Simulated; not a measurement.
Reactions of `CCC(C)F`.

Computed with an electronic-structure code on PBE0-D4/def2-TZVP structures; ΔE is electronic, products minus reactants. CCSD(T)/CBS adds triple-zeta CCSD(T) − MP2 to the extrapolated MP2 energy (def2 sets, frozen cores). This one scheme is used for every species, atoms too. Functionals use def2-TZVPP. No spin–orbit coupling; open shells (•) take unrestricted orbitals. Spin–orbit coupling would lower the free atoms: a little for F. For Br outer-core shells are correlated without core-valence functions, so the limit isn't a true one: a few kJ/mol of doubt a bond, and 10 to 20 or more in all where bonds break to atoms. Scalar relativity is left out up to krypton. One conformer a species, not always the lowest.

| reaction | ωB97X-V (kJ/mol) | r2SCAN-D4 (kJ/mol) | ωB97M-V (kJ/mol) | CCSD(T)/CBS(def2) (kJ/mol) |
| --- | --- | --- | --- | --- |
| `CCC(C)F` + `[SiH3][SiH2]Cl` → `CC[SiH]([SiH3])Cl` + `CCF` | -19 | -22 | -22 | -21 |
| `CCC(C)F` + CH₃SH → `CSC(C)F` + `CC` | 10 | 5 | 9 | 10 |
| `CCC(C)F` + H₂ → `CC(C)F` + CH₄ | -68 | -70 | -69 | -67 |
| `CCC(C)F` → `C[CH]CC`• + F• | 497 | 476 | 498 | 501 |
| `CCC(C)F` + H₂O → `CCC(C)O` + H–F | 15 | 16 | 15 | 9 |
| `CCC(C)F` + H₂ → `CCCF` + CH₄ | -50 | -49 | -50 | -48 |
| `CCC(C)F` + `O[SiH](Br)O[SiH3]` → `CO[SiH](Br)O[SiH3]` + `CC(C)F` | 51 | 52 | 54 | 56 |
| `CCC(C)F` + H–F → `CC(F)CF` + CH₄ | 31 | 30 | 34 | 46 |

Largest T1 diagnostic: 0.011, for `[SiH3][SiH2]Cl`.

Wall-clock times of runs on species here (2 to 15 atoms): PBE0-D4/def2-TZVPP single point (18 runs), 0.05 to 7 s each on 2 to 4 threads, plus one NVIDIA H100 GPU for 2 of the runs; PBE0-D4/def2-TZVP vibrational analysis (15 runs), 0.15 s to 3.2 min each on 2 to 4 threads. They ran on various AMD EPYC, Arm Neoverse and Intel Xeon processors (where recorded). Some hosts and some GPUs were shared, so the times are rough. The program was a development build.
